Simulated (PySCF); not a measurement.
PySCF input file for C2HCl2, SMILES Cl[C]=CCl (connectivity only; charge and spin as stated), charge +1, multiplicity 1, PBE0/pcSseg-2. Geometry: PBE0-D3(BJ)/def2-SVP. The multiplicity is an assumed one; other spin states were not compared. The isomer is the one that the SMILES or the coordinates give; other isomers of the formula were not compared.

```python
import numpy as np
from pyscf import gto, scf, dft
from pyscf.prop.nmr import rks as nmr

mol = gto.M(
    atom='''
    Cl   -0.18715544   -2.05997283   -0.00000000
    C     0.30916366   -0.58088727    0.00000000
    C     0.73535874    0.64641950   -0.00000000
    Cl   -0.28929312    1.99003248   -0.00000000
    H     1.83249124    0.79579258   -0.00000000
    ''',
    basis='pcSseg-2',
    charge=1,
    spin=0,
    max_memory=1600,
    verbose=3,
)
mf = dft.RKS(mol, xc='pbe0').density_fit(auxbasis='def2-universal-jkfit')
mf.grids.level = 3
mf.conv_tol = 1e-10
mf.max_cycle = 100
mf.kernel()
n = nmr.NMR(mf)
n.verbose = 2
n.max_cycle_cphf = 60
sigma = n.kernel()
print('atom   isotropic/ppm   span/ppm')
for i, s in enumerate(sigma):
    w = np.linalg.eigvalsh((s + s.T) / 2)
    print(f'{mol.atom_symbol(i):2s}{i + 1:3d} {w.mean():14.3f} {w[2] - w[0]:11.3f}')
```

Program output:

```
converged SCF energy = -996.465104521721
atom   isotropic/ppm   span/ppm
Cl  1         27.899    1221.534
C   2       -272.694     657.521
C   3         83.038     165.091
Cl  4        850.789     966.419
H   5         20.823      14.547
```

The calculation finished and met its thresholds.
